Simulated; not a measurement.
# Reading a saddle point

A first-order saddle point of CH₆FGeN, closed shell, PBE0-D4/def2-TZVP, with one imaginary mode of 640i cm⁻¹:

Ge1  (-0.263, -1.320, 0.426)
F2  (1.385, -1.375, -1.254)
N3  (0.480, 0.228, 0.222)
C4  (-0.245, 1.464, 0.049)
H5  (1.235, -0.430, -0.727)
H6  (0.495, -2.529, 0.951)
H7  (-1.796, -1.500, 0.333)
H8  (0.061, 2.193, 0.808)
H9  (-1.337, 1.364, 0.118)
H10  (-0.016, 1.904, -0.927)
(Å)

Program: an electronic-structure code. Basis: def2-TZVPP and def2-QZVPP. Cores are frozen in the correlated methods. Filled d shells of the heavier atoms are correlated. The def2 sets are not built for correlating such inner shells, so the correlated values are less sure here. Extrapolation: Hartree–Fock as exp(−7.88 √X), correlation as X^−2.97.

Which contacts change along the imaginary mode, and what lies on either side? (A judgement: the text doesn't fix the answer.)

Computed: The step is CH₆FGeN ([CH3][NH][GeH2][F]) → CH₅GeN ([CH3][N][GeH2]) + HF, with the molecules in contact on both sides. Shortening one way: F2–H5; lengthening the same way: Ge1–F2, N3–H5.
```
  pair  one side (Å)  saddle (Å)  other side (Å)
 F2–H5          3.33        1.09            0.97
Ge1–F2          1.75        2.35            3.60
 N3–H5          1.01        1.38            1.59
```

Which side is lower, and how far does the saddle lie above each? (Judge from chemistry; the value comes from the calculation.)

Computed: The side with Ge1–F2, N3–H5 short is lower by 228.1 kJ/mol; the saddle lies 284.6 kJ/mol above it and 56.4 kJ/mol above the other (CCSD(T) at an estimated basis limit (MP2 extrapolated from triple and quadruple zeta, plus CCSD(T) − MP2 in triple zeta); electronic energies).

No T1 diagnostic of these runs exceeds 0.020. The restricted Hartree–Fock reference is unstable towards an unrestricted one at one or more of these structures.

Labels in which every atom is bracketed show which atoms are joined, not bond orders.

For scale, one of the runs: CCSD(T)/def2-TZVPP, 225 basis functions, launched by `dft run in.yaml --threads 4 --pin off --events-out ev --progress --plain --max-ram 9574MiB`. Time: 2.7 min of wall clock on 4 CPU threads of an Arm Neoverse V1; the host was shared. Peak host memory: 3.9 GiB.
